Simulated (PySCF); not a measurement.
Intended: water (H2O), singlet, geometry from GFN2-xTB, HF/6-31G run with PySCF.

Here is a job for PySCF.
```python
from pyscf import gto, scf

mol = gto.M(
    atom='''
O 
H  1 0.959209
H  1 0.959210 2 107.223637
''',
    basis='6-31g',
    verbose=4,
    spin=2,
)

mf = scf.UHF(mol)
mf.kernel()
```

It wrote (shortened):

```
PySCF version 2.14.0

[INPUT] verbose = 4
[INPUT] num. atoms = 3
[INPUT] num. electrons = 10
[INPUT] charge = 0
[INPUT] spin (= nelec alpha-beta = 2S) = 2
[INPUT] symmetry False subgroup None
[INPUT] Mole.unit = angstrom
[INPUT] Symbol           X                Y                Z      unit          X                Y                Z       unit  Magmom
[INPUT]  1 O      0.000000000000   0.000000000000   0.000000000000 AA    0.000000000000   0.000000000000   0.000000000000 Bohr   0.0
[INPUT]  2 H      0.959209000000   0.000000000000   0.000000000000 AA    1.812642306218   0.000000000000   0.000000000000 Bohr   0.0
[INPUT]  3 H     -0.284024113302   0.000000000000   0.916195463405 AA   -0.536727786913   0.000000000000   1.731358502404 Bohr   0.0

nuclear repulsion = 9.16954040141225
number of shells = 9
number of NR pGTOs = 30
number of NR cGTOs = 13
basis = 6-31g
ecp = {}

******** <class 'pyscf.scf.uhf.UHF'> ********
method = UHF
initial guess = minao
damping factor = 0
level_shift factor = 0
DIIS = <class 'pyscf.scf.diis.CDIIS'>
diis_start_cycle = 1
diis_space = 8
diis_damp = 0
SCF conv_tol = 1e-09
SCF conv_tol_grad = None
SCF max_cycles = 50
direct_scf = True
direct_scf_tol = 1e-13
number electrons alpha = 6  beta = 4
Set gradient conv threshold to 3.16228e-05
init E= -75.8290557454281

cycle= 1 E= -75.7094832391717  delta_E= 0.12  |g|= 0.181  |ddm|= 3.18
cycle= 2 E= -75.7255482068058  delta_E= -0.0161  |g|= 0.0695  |ddm|= 0.333
cycle= 3 E= -75.7275381128949  delta_E= -0.00199  |g|= 0.0182  |ddm|= 0.0776
cycle= 4 E= -75.7277826054131  delta_E= -0.000244  |g|= 0.00401  |ddm|= 0.0329
cycle= 5 E= -75.7277987768254  delta_E= -1.62e-05  |g|= 0.000796  |ddm|= 0.00773
cycle= 6 E= -75.7277995194514  delta_E= -7.43e-07  |g|= 0.00025  |ddm|= 0.00157
cycle= 7 E= -75.727799614221  delta_E= -9.48e-08  |g|= 8.28e-05  |ddm|= 0.000529
cycle= 8 E= -75.7277996250089  delta_E= -1.08e-08  |g|= 1.25e-05  |ddm|= 0.00021
cycle= 9 E= -75.7277996252176  delta_E= -2.09e-10  |g|= 2.01e-06  |ddm|= 2.89e-05
Extra cycle  E= -75.7277996252213  delta_E= -3.67e-12  |g|= 9.28e-07  |ddm|= 2.71e-06
converged SCF energy = -75.7277996252213  <S^2> = 2.0038553  2S+1 = 3.0025691
```

Problem. What went wrong, and how is it mended?

Solution. The spin was typed as 2, another state of the same parity. The run ends without an error, but with the wrong result: -75.72780 Eh against -75.98476 Eh for the correct input (161.2 kcal/mol). Signs: electrons (alpha, beta) 6, 4 in place of 5, 5; <S^2> 2.00 in place of 0.00. Mend: spin=0.
```diff
     basis='6-31g',
-    spin=2,
 )
-mf = scf.UHF(mol)
+mf = scf.RHF(mol)
 mf.kernel()
```
